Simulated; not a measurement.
A set of 12 reactions (ligand exchange), with CCSD(T)/CBS values in kJ/mol:

| reaction | ΔE |
| --- | --- |
| `CBN[SiH3]` + `N1[SiH2]P1` → `[SiH3]N1[SiH2]P1` + `CBN` | -35.8 |
| `[CH3][In]([Cl])[Cl]` + CH₃NH₂ → `C[NH][In]([CH3])[Cl]` + HCl | 103.9 |
| `OCOB[SeH]` + `OPO` → `OP(O)[SeH]` + `BOCO` | 35.6 |
| `[CH3][SnH]([NH2])[F]` + `O[SiH3]` → `[NH2][SnH]([F])[O][SiH3]` + CH₄ | -64.7 |
| `CB(S)C[SiH3]` + `[OH][Mg][N]([SiH3])[SiH3]` → `[SiH3][O][Mg][N]([SiH3])[SiH3]` + `CB(C)S` | -115.4 |
| `C[O][SnH]([F])[Cl]` + CH₃NH₂ → `C[NH][SnH]([F])[O]C` + HCl | 88.3 |
| `O[SiH](F)[SiH3]` + PH₃ → `O[SiH]([SiH3])P` + H–F | 121.6 |
| `[Cl][GeH2][I]` + `O[SiH2]F` → `F[SiH2][O][GeH2][Cl]` + HI | 33.8 |
| `CO[SiH2]N` + `B[TeH]` → `B[Te][SiH2]N` + CH₃OH | 49.1 |
| `BC(C)[SeH]` + `FC1N[SiH2]1` → `BN1[SiH2]C1F` + `CC[SeH]` | -132.8 |
| `F[SiH2][AlH][Cl]` + `N[SiH3]` → `[SiH3][NH][AlH][Cl]` + `F[SiH3]` | -119.6 |
| `O[Si](F)(Cl)O[SiH3]` + `OB(S)S` → `[SiH3]OB(S)S` + `O[Si](O)(F)Cl` | 13.9 |

Isolated molecules relaxed with PBE0-D4/def2-TZVP; ΔE leaves out vibrations. CCSD(T)/CBS adds triple-zeta CCSD(T) − MP2 to the extrapolated MP2 energy (def2 sets, frozen cores). This one scheme is used for every species. Functionals use def2-TZVPP. B3LYP here is the variant with VWN-RPA as its local correlation; programs differ in this. Elements past krypton have def2 core potentials. For Ge, I, In, Mg, Se, Sn, Te outer-core shells are correlated without core-valence functions, which leaves a few kJ/mol of doubt a bond. Scalar relativity is left out up to krypton. Each species was taken in one conformer, which may not be the lowest.

**Question.** Give the mean, mean absolute and largest difference (level minus CCSD(T)/CBS, kJ/mol) for: PBE-D4, B3LYP-D4, ωB97M-V, B2PLYP, r2SCAN, PBE0, B3LYP, HF/def2-TZVPP, MP2/def2-TZVPP, CCSD/def2-TZVPP, CCSD(T)/def2-TZVPP, HF/def2-QZVPP, SCS-MP2/def2-QZVPP, MP2/CBS(def2). (Estimate.)

**Answer.** The calculation gave: 
| level | mean | mean absolute | largest |
| --- | --- | --- | --- |
| PBE-D4 | 2.0 | 8.5 | 22.5 |
| B3LYP-D4 | 0.5 | 4.4 | -8.9 |
| ωB97M-V | 2.5 | 3.8 | 8.0 |
| B2PLYP | 1.2 | 4.5 | 13.0 |
| r2SCAN | 2.1 | 3.9 | 10.4 |
| PBE0 | 4.4 | 7.2 | 19.2 |
| B3LYP | 3.2 | 6.8 | 16.6 |
| HF/def2-TZVPP | 4.7 | 14.5 | 34.8 |
| MP2/def2-TZVPP | -1.3 | 3.2 | -12.3 |
| CCSD/def2-TZVPP | 1.0 | 4.1 | -10.1 |
| CCSD(T)/def2-TZVPP | -0.2 | 3.3 | -9.4 |
| HF/def2-QZVPP | 4.4 | 15.4 | 36.8 |
| SCS-MP2/def2-QZVPP | -0.9 | 3.6 | -10.2 |
| MP2/CBS(def2) | -1.1 | 3.1 | -10.2 |

The largest T1 diagnostic in the set is 0.015, for `B[TeH]` (customary mark 0.02).

CCSD(T)/CBS is a level of theory with its own doubt, and the functionals carry their triple-zeta basis error, so these figures describe this set and don't rank the functionals.

Wall times of runs on species here (2 to 15 atoms): PBE-D4/def2-TZVPP single point (46 runs), 0.2 to 11 s each on 2 to 4 threads, plus one NVIDIA H100 GPU for 4 of the runs; B97M-V/def2-TZVPP single point (33 runs), 0.45 to 21 s each on 2 to 4 threads, plus one NVIDIA H100 GPU for one of the runs; MP2/def2-QZVPP single point (33 runs), 2.7 to 41 s each on 2 to 4 threads, plus one NVIDIA H100 GPU for 6 of the runs; PBE0-D4/def2-TZVP vibrational analysis (33 runs), 1.2 s to 5 min each on 2 to 4 threads, plus one NVIDIA H100 GPU for one of the runs. They ran on various AMD EPYC, Arm Neoverse and Intel Xeon processors (where recorded). Some hosts and some GPUs were shared, so the times are rough. The program was a development build.
